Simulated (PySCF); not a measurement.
Delta-SCF ions had no search for a lower state. Excitations are Tamm–Dancoff values on a coarser integration grid. The basis has no diffuse functions, so Rydberg states are missing or too high.

# meta-carborane (charge 0, multiplicity 1)

Method: CAM-B3LYP-D3(BJ)/def2-SVP // B3LYP-D3(BJ)/def2-SVP (PySCF).

```yaml
HOMO: -10.25 eV
dipole_moment: 2.76 D
LUMO: 0.96 eV
HOMO–LUMO gap: 11.21 eV
S1 excitation (TDA): 7.91 eV
S1 oscillator strength: 0.026
T1 excitation (TDA): 7.21 eV
S1–T1 gap (TDA): 0.71 eV
vertical ionisation energy (Delta-SCF): 10.80 eV
adiabatic ionisation energy (no zero-point term): 10.35 eV
hole reorganisation energy (four-point): 1.186 eV
total_energy: -331.6528 Ha
cost: very roughly 21 core-minutes
```

Bonded distances (Å): C1–B2 1.708, C1–B5 1.710, C1–B6 1.710, C1–B7 1.690, C1–B12 1.690, C1–H13 1.089, B2–B5 1.780, B2–B6 1.780, B2–B10 1.777, B2–B11 1.777, B2–H14 1.195, C3–B4 1.710, C3–B7 1.690, C3–B8 1.708, C3–B9 1.710, C3–B12 1.690, C3–H15 1.089, B4–B6 1.772, B4–B7 1.766, B4–B8 1.780, B4–B11 1.781, B4–H16 1.194, B5–B9 1.772, B5–B10 1.781, B5–B12 1.766, B5–H17 1.194, B6–B7 1.766, B6–B11 1.781, B6–H18 1.194, B7–B12 1.783, B7–H19 1.191, B8–B9 1.780, B8–B10 1.777, B8–B11 1.777, B8–H20 1.195, B9–B10 1.781, B9–B12 1.766, B9–H21 1.194, B10–B11 1.792, B10–H22 1.197, B11–H23 1.197, B12–H24 1.191. Angles (°): B2–C1–B5 62.8, B2–C1–B6 62.8, B2–C1–B7 114.6, B2–C1–B12 114.6, B2–C1–H13 118.4, B5–C1–B6 115.2, B5–C1–B7 115.5, B5–C1–B12 62.6, B5–C1–H13 117.5, B6–C1–B7 62.6, B6–C1–B12 115.5, B6–C1–H13 117.5, B7–C1–B12 63.7, B7–C1–H13 117.0, B12–C1–H13 117.0, C1–B2–B5 58.7, C1–B2–B6 58.7, C1–B2–B10 104.6, C1–B2–B11 104.6, C1–B2–H14 119.2, B5–B2–B6 108.5, B5–B2–B10 60.1, B5–B2–B11 108.6, B5–B2–H14 119.1, B6–B2–B10 108.6, B6–B2–B11 60.1, B6–B2–H14 119.1, B10–B2–B11 60.5, B10–B2–H14 126.7, B11–B2–H14 126.7, B4–C3–B7 62.6, B4–C3–B8 62.8, B4–C3–B9 115.2, B4–C3–B12 115.5, B4–C3–H15 117.5, B7–C3–B8 114.6, B7–C3–B9 115.5, B7–C3–B12 63.7, B7–C3–H15 117.0, B8–C3–B9 62.8, B8–C3–B12 114.6, B8–C3–H15 118.4, B9–C3–B12 62.6, B9–C3–H15 117.5, B12–C3–H15 117.0, C3–B4–B6 104.0, C3–B4–B7 58.2, C3–B4–B8 58.6, C3–B4–B11 104.4, C3–B4–H16 119.7, B6–B4–B7 59.9, B6–B4–B8 107.8, B6–B4–B11 60.2, B6–B4–H16 126.1, B7–B4–B8 107.6, B7–B4–B11 107.9, B7–B4–H16 118.6, B8–B4–B11 59.9, B8–B4–H16 121.0, B11–B4–H16 127.5, C1–B5–B2 58.6, C1–B5–B9 104.0, C1–B5–B10 104.4, C1–B5–B12 58.2, C1–B5–H17 119.7, B2–B5–B9 107.8, B2–B5–B10 59.9, B2–B5–B12 107.6, B2–B5–H17 121.0, B9–B5–B10 60.2, B9–B5–B12 59.9, B9–B5–H17 126.1, B10–B5–B12 107.9, B10–B5–H17 127.5, B12–B5–H17 118.6, C1–B6–B2 58.6, C1–B6–B4 104.0, C1–B6–B7 58.2, C1–B6–B11 104.4, C1–B6–H18 119.7, B2–B6–B4 107.8, B2–B6–B7 107.6, B2–B6–B11 59.9, B2–B6–H18 121.0, B4–B6–B7 59.9, B4–B6–B11 60.2, B4–B6–H18 126.1, B7–B6–B11 107.9, B7–B6–H18 118.6, B11–B6–H18 127.5, C1–B7–C3 100.7, C1–B7–B4 105.1, C1–B7–B6 59.3, C1–B7–B12 58.2, C1–B7–H19 124.0, C3–B7–B4 59.2, C3–B7–B6 105.1, C3–B7–B12 58.2, C3–B7–H19 124.0, B4–B7–B6 60.2, B4–B7–B12 108.2, B4–B7–H19 125.3, B6–B7–B12 108.2, B6–B7–H19 125.3, B12–B7–H19 116.9, C3–B8–B4 58.7, C3–B8–B9 58.7, C3–B8–B10 104.6, C3–B8–B11 104.6, C3–B8–H20 119.2, B4–B8–B9 108.4, B4–B8–B10 108.6, B4–B8–B11 60.1, B4–B8–H20 119.1, B9–B8–B10 60.1, B9–B8–B11 108.6, B9–B8–H20 119.1, B10–B8–B11 60.5, B10–B8–H20 126.7, B11–B8–H20 126.7, C3–B9–B5 104.0, C3–B9–B8 58.6, C3–B9–B10 104.4, C3–B9–B12 58.2, C3–B9–H21 119.7, B5–B9–B8 107.8, B5–B9–B10 60.2, B5–B9–B12 59.9, B5–B9–H21 126.1, B8–B9–B10 59.9, B8–B9–B12 107.6, B8–B9–H21 121.0, B10–B9–B12 107.9, B10–B9–H21 127.5, B12–B9–H21 118.6, B2–B10–B5 60.0, B2–B10–B8 107.2, B2–B10–B9 107.5, B2–B10–B11 59.7, B2–B10–H22 122.3, B5–B10–B8 107.6, B5–B10–B9 59.7, B5–B10–B11 107.9, B5–B10–H22 121.3, B8–B10–B9 60.0, B8–B10–B11 59.7, B8–B10–H22 122.3, B9–B10–B11 107.9, B9–B10–H22 121.3, B11–B10–H22 122.5, B2–B11–B4 107.5, B2–B11–B6 60.0, B2–B11–B8 107.2, B2–B11–B10 59.7, B2–B11–H23 122.3, B4–B11–B6 59.7, B4–B11–B8 60.0, B4–B11–B10 107.9, B4–B11–H23 121.3, B6–B11–B8 107.6, B6–B11–B10 107.9, B6–B11–H23 121.3, B8–B11–B10 59.7, B8–B11–H23 122.3, B10–B11–H23 122.5, C1–B12–C3 100.7, C1–B12–B5 59.3, C1–B12–B7 58.2, C1–B12–B9 105.1, C1–B12–H24 124.0, C3–B12–B5 105.1, C3–B12–B7 58.2, C3–B12–B9 59.3, C3–B12–H24 124.0, B5–B12–B7 108.2, B5–B12–B9 60.2, B5–B12–H24 125.3, B7–B12–B9 108.2, B7–B12–H24 116.9, B9–B12–H24 125.3.
